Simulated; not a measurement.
An input meant for Rh(C5H4Cl)(CO)2 (C7H4ClO2Rh) (charge 0, singlet; atoms displaced at random, 0.03 Å in each coordinate).

```yaml
crystal:
  periodic: [false, false, false]
  atoms:
    - {symbol: Rh, position_ang: [0.079836, -0.054206, -0.816202]}
    - {symbol: C, position_ang: [-1.141023, -0.062135, 1.104967]}
    - {symbol: Cl, position_ang: [-2.857229, -0.048584, 1.167544]}
    - {symbol: C, position_ang: [-0.339375, 1.198699, 1.136980]}
    - {symbol: C, position_ang: [0.984459, 0.804420, 1.089776]}
    - {symbol: C, position_ang: [1.049843, -0.607133, 1.037365]}
    - {symbol: C, position_ang: [-0.299307, -1.151967, 1.146928]}
    - {symbol: H, position_ang: [-0.797926, 2.195889, 1.127564]}
    - {symbol: H, position_ang: [1.849116, 1.439388, 1.065595]}
    - {symbol: H, position_ang: [1.897618, -1.284691, 1.075664]}
    - {symbol: H, position_ang: [-0.617856, -2.243784, 1.211256]}
    - {symbol: C, position_ang: [1.369722, -0.022237, -2.192037]}
    - {symbol: O, position_ang: [2.192090, -0.088655, -2.949682]}
    - {symbol: C, position_ang: [-1.260293, -0.020701, -2.140720]}
    - {symbol: O, position_ang: [-2.122283, -0.033701, -2.984606]}
basis:
  gaussian: {orbitals: cc-pVTZ-PP}
hamiltonian: {xc: {name: SVWN5}}
scf: {omitted_lower_state_checks: [starts]}
```

```sh
$ dft run in.yaml --threads 4 --pin off --events-out ev --progress --plain --max-ram 9574MiB
```

It prints (some lines left out):

```
Functional definition: SVWN5
Error: [file] the basis set cc-pVTZ-PP has no functions for C
```

In this input the basis set is misnamed or doesn't suit the job. The program refused the input.

Timing: the run behind this (15 atoms in its input) lasted 0.05 s of wall time on 4 threads of Arm Neoverse V1. The host was shared, so the time is rough. The program was a development build.
